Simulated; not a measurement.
CH9BOSi2 can be A, `COB[SiH2][SiH3]`, or B, `BOC([SiH3])[SiH3]`.

Gas-phase electronic energies from the program, PBE0-D4/def2-TZVP geometries. CCSD(T)/CBS is the MP2 limit (def2-TZVPP, def2-QZVPP) plus CCSD(T) − MP2 in def2-TZVPP, frozen cores. Functionals use def2-TZVPP. Each species was taken in one conformer, which may not be the lowest.

(1) Which isomer does CCSD(T)/CBS put lower? Give the gap. (An estimate is asked.)

(2) Give E(B) − E(A) in kJ/mol with PBE0-D4, MP2/def2-TZVPP, PBE-D4, CCSD(T)/def2-TZVPP, ωB97M-V, CCSD/def2-TZVPP, HF/def2-TZVPP. (An estimate is asked.)

Largest T1 diagnostic: 0.015.

Answers

(1) The calculation gave: A, by 15.5 kJ/mol.

(2) The program gave: PBE0-D4 31.8, MP2/def2-TZVPP 6.6, PBE-D4 34.9, CCSD(T)/def2-TZVPP 16.9, ωB97M-V 8.4, CCSD/def2-TZVPP 16.8, HF/def2-TZVPP 12.7. None reverses the order clearly.

From PBE to PBE0 (25 % exact exchange), in def2-TZVPP and without D4, E(B) − E(A) moves by −3.8 kJ/mol. The D4 term adds −7.6 kJ/mol with B3LYP and −4.0 kJ/mol with PBE0; it sums over pairs of atoms, weighted by their polarisabilities, and B3LYP, whose exchange is more repulsive, gets the larger term.

B3LYP here is the variant with VWN-RPA as its local correlation; programs differ in this.

Wall times of runs on species here (14 atoms): PBE-D4/def2-TZVPP single point (2 runs), 3 to 3.5 s each; B97M-V/def2-TZVPP single point, 13 s; MP2/def2-QZVPP single point (2 runs), 33 to 35 s each; CCSD(T)/def2-TZVPP single point (2 runs), 16 to 17 min each. They ran on 4 threads of Arm Neoverse V2. The hosts were shared, so the times are rough. The program was a development build.
